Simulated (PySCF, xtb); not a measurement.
Isomers of C2H5NSi. Gas-phase values, no solvent. One relaxed conformer stands for each flexible species; it need not be the lowest. Strings in code marks are SMILES.

Quantity: electronic energy of isomers of C2H5NSi relative to `N#CC[SiH3]`, in kJ/mol.

Level 1: B3LYP-D3(BJ)/def2-TZVP (PySCF)
Level 2: M06-2X/def2-TZVP // B3LYP-D3(BJ)/def2-TZVP (PySCF)
Level 3: PBE-D3(BJ)/def2-TZVP // B3LYP-D3(BJ)/def2-TZVP (PySCF)
Level 4: GFN2-xTB (xtb)

| species | level 1 | level 2 | level 3 | level 4 |
|---|---|---|---|---|
| `C1=[SiH]CN1` | 190.0 | 192.7 | 149.0 | 196.8 |
| `C[SiH]=C=N` | 140.2 | 157.6 | 112.1 | 210.8 |
| `NC#C[SiH3]` | 119.0 | 119.0 | 114.1 | 89.6 |
| `C=NC=[SiH2]` (C–N–C–Si torsion 180°) | 186.2 | 201.8 | 167.3 | 123.7 |
| `C#CN[SiH3]` | 114.2 | 106.2 | 117.9 | 21.39 |
| `C#C[SiH2]N` | 31.87 | 23.79 | 39.87 | 64.9 |
| `C=CN=[SiH2]` (C–C–N–Si torsion 55°) | 117.6 | 130.4 | 105.7 | -36.51 |
| `CN=C=[SiH2]` | 164.4 | 170.5 | 144.3 | 162.1 |
